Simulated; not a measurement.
Gas-phase electronic energies from the program, PBE0-D4/def2-TZVP geometries. CCSD(T)/CBS is the MP2 limit (def2-TZVPP, def2-QZVPP) plus CCSD(T) − MP2 in def2-TZVPP, frozen cores. This one scheme is used for every species. Functionals use def2-TZVPP. B3LYP here is the variant with VWN-RPA as its local correlation; programs differ in this. Each species was taken in one conformer, which may not be the lowest.

Reaction (formal hydrolysis of a B–Si bond): `C[SiH2]BN` + H₂O → `NBO` + `C[SiH3]`

(1) Is it downhill or uphill in electronic energy at CCSD(T)/CBS, and by how much? (Best estimate.)

(2) What do these levels give: BLYP-D4, r2SCAN-D4, B3LYP-D4, r2SCANh-D4, ωB97M-V, BLYP, B3LYP, BHLYP, MP2/def2-SVP, HF/def2-TZVPP, CCSD(T)/def2-TZVPP, CCSD/CBS(def2)? (An estimate is asked.)

Largest T1 diagnostic among the species: 0.012.

## Answers

(1) The program gave: Downhill: ΔE = -132.5 kJ/mol.

(2) The program gave: BLYP-D4 -135.9, r2SCAN-D4 -139.1, B3LYP-D4 -139.7, r2SCANh-D4 -139.7, ωB97M-V -141.5, BLYP -142.3, B3LYP -145.3, BHLYP -152.4, MP2/def2-SVP -161.0, HF/def2-TZVPP -162.3, CCSD(T)/def2-TZVPP -135.9, CCSD/CBS(def2) -135.6 kJ/mol.

At CCSD(T), def2-SVP lies −22.7 kJ/mol from the extrapolated value and def2-TZVPP −3.4 kJ/mol. The D4 term adds +5.6 kJ/mol with B3LYP and +3.3 kJ/mol with PBE0; it sums over pairs of atoms, weighted by their polarisabilities, and B3LYP, whose exchange is more repulsive, gets the larger term. From BLYP to BHLYP (50 % exact exchange), in def2-TZVPP and without D4, ΔE moves by −10.1 kJ/mol.

Wall times of runs on species here (3 to 12 atoms): BLYP-D4/def2-TZVPP single point (4 runs), 0.2 to 3.3 s each; PBE0-D4/def2-TZVP vibrational analysis (4 runs), 0.8 s to 3.2 min each. They ran on 2 to 4 threads of Arm Neoverse V2 (where recorded). Some hosts were shared, and the program was a development build.
